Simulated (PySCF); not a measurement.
# Simulated characterisation data

PySCF 2.14.0 with density-fitted response routines calculation with geometry: GFN2-xTB and shieldings: GIAO PBE0/pcSseg-1; one conformer, no relativistic terms, gas phase, rapidly exchanging positions averaged.

Scale: $^{1}$H (σref 31.72) and $^{13}$C (σref 186.93) vs TMS (reference shieldings calculated alike). Splittings of carbon signals by F and P are missing where no couplings were computed. Where no couplings were computed, multiplicities follow the n + 1 count of equivalent neighbours, and m marks all less simple cases (inequivalent or close neighbours, rings, F or P nearby). Shifts are as computed. Against solution values, carbons near 30 ppm lie about +3 ppm off and those near 130 ppm about +5 ppm. Of 1211 compounds with measured shifts, 218 miss one by over three times the rms of a fit or turn the order of signals round; such compounds aren't used in these exercises.

Compound 1 (C6H8N2). $^{1}$H NMR (600 MHz, computed): δ 7.53 (m, 1H), 7.53 (m, 1H), 6.29 (m, 1H), 3.32 (m, 1H), 1.54 (m, 2H), 0.85 (m, 2H). $^{13}$C{$^{1}$H} NMR (computed): δ 142.3 (CH), 133.1 (CH), 110.3 (CH), 34.6 (CH), 9.9 (CH2). Structure: `C1(n2nccc2)CC1`.

Compound 2 (C5H4F3N3). $^{1}$H NMR (600 MHz, computed): δ 8.80 (s, 1H), 3.07 (s, 3H). $^{13}$C{$^{1}$H} NMR (computed): δ 166.1, 162.6, 153.5, 129.9, 22.4. Structure: SMILES FC(c1ncc(C)nn1)(F)F.

Compound 3 (C6H8N2). $^{1}$H NMR (600 MHz, computed): δ 7.32 (s, 2H), 2.91 (s, 6H). $^{13}$C{$^{1}$H} NMR (computed): δ 161.0 (C), 129.9 (CH), 24.9 (CH3). Structure: SMILES Cc1ccc(C)nn1.

Cost: 3 timed runs behind this (PBE0/pcSseg-1 NMR shielding; inputs of 15 to 16 atoms) took 25 to 46 s of wall time each, on one thread of Arm Neoverse V1 (where recorded). Some hosts were shared with other jobs, which can slow a run.
